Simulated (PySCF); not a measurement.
# Cost of excited-state runs on `C[c-]12->[V+2]3456789([NH2])([NH2])(<-[cH]([cH]->3[cH]->41)[cH]->52)<-[cH]1[cH]->6[cH]->7[c-]->8(C)[cH]->91`, C12H18N2V, doublet

Bonds: V1-C2, V1-C4, V1-C5, V1-C6, V1-C7, V1-C15, V1-C17, V1-C18, V1-C19, V1-C20, V1-N28, V1-N31, C2-C3, C2-C4, C2-C7, C4-C5, C5-C6, C6-C7, C15-C16, C15-C17, C15-C20, C17-C18, C18-C19, C19-C20. C3 carries H8, H9, H10; C4 carries H11; C5 carries H12; C6 carries H13; C7 carries H14; C16 carries H21, H22, H23; C17 carries H24; C18 carries H25; C19 carries H26; C20 carries H27; N28 carries H29, H30; N31 carries H32, H33.

PySCF with density fitting, on 4 threads of an Arm Neoverse V1, shared host. Command: `OMP_NUM_THREADS=4 python excited_run.py task.json out`

(1) How long does this run take, and how much memory?
- open-shell absorption, PBE0/def2-SVP (def2-TZVP on V); 15 states; Tamm-Dancoff

Answers

(1) 
| run | level | basis functions | wall time | peak memory (GiB) |
| --- | --- | --- | --- | --- |
| open-shell absorption | PBE0/def2-SVP (def2-TZVP on V) | 331 | 6.7 min | 2.5 |

Times from a shared host are rough.
